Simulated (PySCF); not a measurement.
## C4H6F4Si: full NMR table

```yaml
Formula: C4H6F4Si
SMILES: C/C=C(/[SiH2]F)C(F)(F)F
InChI: InChI=1S/C4H6F4Si/c1-2-3(9-8)4(5,6)7/h2H,9H2,1H3/b3-2+
Point_group_of_the_computed_structure: Cs
Degrees_of_unsaturation: 1
Carbon_signals: 4
Proton_signals: 3
```

Atom-mapped SMILES (the numbers label the heavy atoms): `[CH3:1]/[CH:2]=[C:3](/[SiH2:4][F:5])[C:6]([F:7])([F:8])[F:9]`. Hydrogens are named by the atom that carries them.

Theory: GFN2-xTB structure, PBE0/pcSseg-1 with gauge-including orbitals, in PySCF 2.14 (non-relativistic, averaged over atoms made equivalent by symmetry, fast rotation or ring inversion, isolated molecule, one conformer).

Scale: TMS for 1H (31.72 ppm) and 13C (186.93 ppm) and 29Si (349.16 ppm); 19F (170.95 ppm) vs CFCl3 (reference shieldings calculated alike).

| carbon | δC, type | δH (multiplicity) | HMBC from (2–3 bonds) | span of the C tensor (ppm) |
| --- | --- | --- | --- | --- |
| C1 | 21.8, CH3 | 2.30 (d) | H(C2) | 34 |
| C2 | 163.8, CH | 6.97 (m) | H(Si4), H(C1) | 276 |
| C3 | 133.2, C | – | H(C2), H(Si4), H(C1) | 168 |
| C6 | 134.1, C | – | H(C2), H(Si4) | 12 |

Other nuclei:
```tsv
atoms	nucleus	environment	δ (ppm)	σ (ppm)
H(Si4)	1H	hydrogen on a silicon bonded to C, F	5.38	26.34
F7/F8/F9	19F	fluorine of a CF3 group	-69.8	240.8
F5	19F	fluorine bonded to Si	-234.3	405.2
Si4	29Si	silicon bonded to C, F, 2 H	-13.8	362.9
```

1. Carbon types of the structure: 2 × C, 1 × CH, 1 × CH3, leaving 2 H on heteroatoms.
2. δC 163.8: alkene CH; as expected for a trigonal carbon in a double bond.
3. δC 134.1: CF3 carbon; 3 electronegative neighbours deshield it.
4. δC 133.2: fully substituted alkene carbon; the olefinic region.
5. δH 6.97: hydrogen on an alkene CH; attached to an sp2 carbon and in the plane of the double bond.
6. δH 2.30: hydrogen on an allylic methyl carbon; allylic position.

Splittings by 19F in the carbon and heteronuclear signals aren't shown, as no couplings were computed. Shifts are as computed. Against solution values, carbons near 30 ppm lie about +3 ppm off and those near 130 ppm about +5 ppm. Of 1211 compounds with measured shifts, 218 miss one by over three times the rms of a fit or turn the order of signals round; such compounds aren't used in these exercises. Unscaled 19F shifts against computed CFCl3 carry errors that often reach 10 to 50 ppm. Multiplicities follow the n + 1 count of equivalent neighbours, as no J values were calculated; m marks all less simple cases, F and P coupling included.

Time and hardware: the PBE0/pcSseg-1 NMR shielding run behind this (15 atoms in its input) took 52 s on one thread (processor not recorded).
